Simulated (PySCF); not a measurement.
Input for PySCF:
```python
from pyscf import gto, scf, cc

mol = gto.Mole()
mol.atom = '''
    B    -0.53881916   -0.42376243   -0.39922151
    H    -1.29915208   -1.06948163   -1.02229106
    Si   -0.50989329    1.51893592   -0.68193225
    H     0.69813883    1.93285631   -1.41822402
    H    -0.49957545    2.29606250    0.56892354
    H    -1.63120384    2.07956562   -1.45491237
    Si    0.67340646   -1.38055700    0.81395148
    H     1.37715852   -0.55187919    1.80548217
    H     1.73826212   -2.06879737    0.06145749
    H     0.02128332   -2.43681887    1.60740271
'''
mol.basis = 'cc-pvdz'
mol.verbose = 4
mol.max_memory = 1800
mol.build()

mf = scf.RHF(mol)
mf.kernel()

mycc = cc.CCSD(mf, frozen=11)
mycc.kernel()
print('E(CCSD) = %.10f' % mycc.e_tot)
```

Q: What does this run give for the MP2 correlation energy, SCF-reference dipole moment, SCF-reference Mulliken (on the basis functions themselves) charges in atom order?

A: 
```yaml
MP2 correlation energy: -0.2896 Eh
SCF-reference dipole moment: 0.74 D
SCF-reference Mulliken (on the basis functions themselves) charges in atom order: B1 -0.15, H2 -0.02, Si3 0.43, H4 -0.11, H5 -0.11, H6 -0.12, Si7 0.43, H8 -0.12, H9 -0.11, H10 -0.11
```
